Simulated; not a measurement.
input.yaml

```yaml
crystal:
  periodic: [false, false, false]
  atoms:
    - { symbol: Si, position_ang: [0.183483, 0.058151, -0.07127] }
    - { symbol: Cl, position_ang: [0.506121, 0.128538, 2.034695] }
    - { symbol: "N", position_ang: [1.716138, -0.00971, -0.834269] }
    - { symbol: H, position_ang: [2.304182, -0.823896, -0.625663] }
    - { symbol: H, position_ang: [2.28658, 0.844077, -0.834722] }
    - { symbol: "N", position_ang: [-0.680728, 1.418658, -0.620515] }
    - { symbol: H, position_ang: [-1.704877, 1.40512, -0.533299] }
    - { symbol: H, position_ang: [-0.30509, 2.367613, -0.541287] }
    - { symbol: H, position_ang: [-0.580133, -1.200405, -0.308806] }
    - { symbol: Br, position_ang: [-3.179281, -0.133474, 0.95191] }
    - { symbol: H, position_ang: [-2.049595, 0.074828, 1.931527] }
basis:
  gaussian: { orbitals: def2-SVP }
hamiltonian:
  xc: lda
relax:
  f_tol: 0.03
  max_steps: 50
```

Run as:

```bash
$ dft run input.yaml --threads 4 --pin off --max-ram 5120MiB --backend cpu --events-out ev --progress --plain --runs-dir out
```

Hardware: 4 threads of Arm Neoverse V2, on a shared host.

Task: Roughly how long does this run take, and how much memory?

Result: 12 s, with a peak of 0.19 GiB, for 11 ionic steps.
